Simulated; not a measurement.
Kinetic energies: the exact non-interacting value of the Kohn-Sham orbitals and orbital-free approximations, as 100 (|E| - |E exact|)/|E exact|, negative where the magnitude is too small. Species: Li2+ 1s1; Ba [Xe] 6s2; Hg2+ [Xe] 4f14 5d10; He [He]. Calculated with a radial shooting solver on a logarithmic mesh with Libxc functionals: non-relativistic Kohn-Sham, PBE, spin-polarised, spherical densities, point nucleus. Every spin shell is full or empty, so the densities are truly spherical. Functionals are evaluated on that one density, not self-consistently.

functional,Li2+,Ba,Hg2+,He
exact (hartree),4.48115,7883.04,18407.5,2.85595
Thomas-Fermi,-8.48,-5.15,-4.62,-11.25
von Weizsacker,0.00,-59.95,-64.59,0.00
TF + vW,+91.52,+34.90,+30.78,+88.75
TF + vW/5,+11.52,+2.86,+2.46,+8.75
LC94,+2.14,+0.04,+0.02,-0.44
APBEK,+2.00,+0.08,+0.04,-0.51
revAPBEK,+2.89,+0.25,+0.18,+0.38
Perdew 92,+2.65,-0.69,-0.68,-0.11
Thakkar,+2.35,-0.64,-0.78,-0.13
Pearson,-2.43,-0.92,-0.84,-4.91
LKT,+62.41,+18.34,+15.91,+58.84
PG1,+55.06,+14.37,+12.40,+51.16
DePristo-Kress,+2.73,-0.14,-0.20,-0.41
Ernzerhof,+6.49,-0.44,-0.48,+3.08

Timing: 4 timed runs behind this needed 0.15 to 0.6 s of wall time each, on one thread (processor not recorded).
